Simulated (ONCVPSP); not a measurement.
# Building the ONCV potential for Mg (Z = 12) (PBEsol, fully relativistic).

```json
{"Element": "Mg (Z = 12)", "Generator": "ONCVPSP 4.0.1", "Type": "optimised norm-conserving Vanderbilt (ONCV)", "Functional": "PBEsol", "Relativity": "fully relativistic", "Frozen core": "[Ne]", "Valence charge": "2", "Reference configuration": "3s2", "Partial waves": "3s: rc 2.60 bohr, ncon 4, nbas 7, qcut 2.2 1/bohr, 2 projectors, debl 1.6 Ha; p scattering state at 0.04 Ha: rc 2.60 bohr, ncon 4, nbas 7, qcut 3.7 1/bohr, local", "Local potential": "the p channel", "Core correction": "none"}
```

Open shells are filled in proportion to 2j + 1.

In the p channel the program set the typed energies aside and used 0.050 Ha (j = l + 1/2; the other j can differ).

All-electron outer shells of the reference configuration (PBEsol, scalar-relativistic, ld1.x):

```json
{"shell": "2p", "level (eV)": "-46.55", "outermost node (bohr)": "–", "outermost maximum (bohr)": "0.48"}
{"shell": "3s", "level (eV)": "-4.68", "outermost node (bohr)": "0.90", "outermost maximum (bohr)": "2.56"}
```

Calculated quality:

| Quantity | Value |
| --- | --- |
| Cutoffs needed | 4.5 Ha and 15 Ha (the cutoffs (Ha) at which the residual kinetic energy of the hardest occupied pseudo-wave falls to 1 and 0.1 mHa per electron) The cutoffs count occupied waves only; projector 2 of the s channel, the hardest unoccupied one, needs 17 Ha at the loose tolerance. |
| Ghost test | no bound ghost flagged; GHOST(+) flagged for s at 149.2 eV, s at 433.7 eV |
| Configuration tests | 1 of 4 tests not solved or not reliable |

Generation and tests took about 2.4 s on one core of a shared server CPU.
